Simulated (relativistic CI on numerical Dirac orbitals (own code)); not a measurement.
# Md³⁺ (5f12) in a crystal field

Calculated by Dirac-Coulomb-Breit CI, orbitals from a KLI potential per configuration, model QED (radiative potential, 1s self-energy scaled to tabulated hydrogen-like ionisation energies), valence Slater integrals scaled by 0.85, one configuration in a parametric crystal field (own radial code).

Field parameters in Wybourne normalisation. The field is a parameter set, without covalency.

S is read from ⟨S²⟩ = S(S + 1).

Powder χT (cm³ K mol⁻¹) by Van Vleck's formula, with temperature-independent terms:

```
                                                                                                             Field     2 K    5 K   10 K   20 K  50 K  100 K  200 K  300 K
C2v, B20 = 1260, B22 = 350, B40 = 2230, B42 = -1340, B44 = 1300, B60 = 510, B62 = -160, B64 = 140, B66 = 1150 cm⁻¹   0.201  0.503   1.01   1.99  3.99   5.23   6.06   6.42
                                  D3d, B20 = 2210, B40 = -3790, B43 = 920, B60 = -460, B63 = -1450, B66 = 420 cm⁻¹   0.137  0.342  0.683   1.37  3.28   5.07   6.14   6.49
                                   D3d, B20 = 220, B40 = -580, B43 = 4860, B60 = -600, B63 = 950, B66 = -1960 cm⁻¹   0.116  0.289  0.578   1.16  2.79    4.4   5.51   5.96
                                                           D3h, B20 = 2950, B40 = -50, B60 = -840, B66 = 1420 cm⁻¹   0.214  0.536   1.07   2.14  4.47   5.75    6.4   6.63
                                                          D3h, B20 = 2470, B40 = 510, B60 = -1620, B66 = -540 cm⁻¹   0.152  0.379  0.759   1.52  3.57   5.26   6.24   6.58
                                             D4h, B20 = 6010, B40 = -2100, B44 = 1270, B60 = -1490, B64 = -20 cm⁻¹  0.0937  0.234  0.469  0.937  2.33   4.12   5.54   6.02
```

Problem. For D4h, B20 = 6010, B40 = -2100, B44 = 1270, B60 = -1490, B64 = -20 cm⁻¹: what effective moment follows at 300 K?

Solution. μ_eff = √(8χT) = 6.94 μB. The LS value g√(J(J + 1)) of the free ion's ³H6 level is 7.56 μB.
